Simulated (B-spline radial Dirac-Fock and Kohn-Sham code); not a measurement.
**The M5-N67N67 Auger spectrum of Cf³⁺**

System: the Cf³⁺ ion, configuration [Rn] 5f7 6d2 (an excited configuration).

Model: Dirac-Fock (average of configuration) total-energy differences with a finite nucleus, the Breit interaction including its frequency dependence, and self-energy and vacuum-polarisation corrections. Program: a B-spline atomic structure program. The two-hole levels come from diagonalising the Coulomb interaction among the jj configurations; intensities are independent-particle Coulomb rates. Kinetic energies are from the vacuum level. The model has no electron correlation. Open outer shells are spectators and are not coupled to the holes.

| kinetic energy (eV) | J | leading jj holes (weight) | leading LS term (weight) |
| --- | --- | --- | --- |
| 3062.8 | 0 | N6N6 (0.95) | ¹S0 (0.65) |
| 3076.2 | 2 | N6N6 (0.95) | ¹D2 (0.47) |
| 3081.7 | 4 | N6N6 (0.99) | ³H4 (0.68) |
| 3087.0 | 1 | N6N7 (1.00) | ³P1 (1.00) |
| 3088.9 | 6 | N6N7 (0.98) | ¹I6 (0.95) |
| 3090.7 | 2 | N6N7 (0.92) | ³P2 (0.57) |
| 3096.2 | 3 | N6N7 (1.00) | ³F3 (1.00) |
| 3096.5 | 0 | N7N7 (0.95) | ³P0 (0.65) |
| 3096.7 | 4 | N6N7 (0.99) | ³F4 (0.36) |
| 3098.7 | 5 | N6N7 (1.00) | ³H5 (1.00) |
| 3106.3 | 2 | N7N7 (0.97) | ¹D2 (0.53) |
| 3112.3 | 4 | N7N7 (1.00) | ³F4 (0.60) |
| 3113.9 | 6 | N7N7 (0.98) | ³H6 (0.95) |

The intensity is shared as follows: 3088.9 eV 42.5 %, 3113.9 eV 22.0 %, 3098.7 eV 9.3 %, 3112.3 eV 9.2 %, 3096.7 eV 6.6 %, 3106.3 eV 3.5 %, 3096.2 eV 2.8 %, 3090.7 eV 1.4 %, 3076.2 eV 1.0 %, 3081.7 eV 0.7 %, 3096.5 eV 0.5 %, 3087.0 eV 0.3 %, 3062.8 eV 0.2 %.

The strongest line, by its leading LS label ¹I6, lies at 3088.9 eV. The mean weight of the leading component is 0.98 in jj and 0.72 in LS coupling, so jj labels describe these levels better.

Values without a named source are computed, but for edge energies of neutral atoms, which are taken from tables.
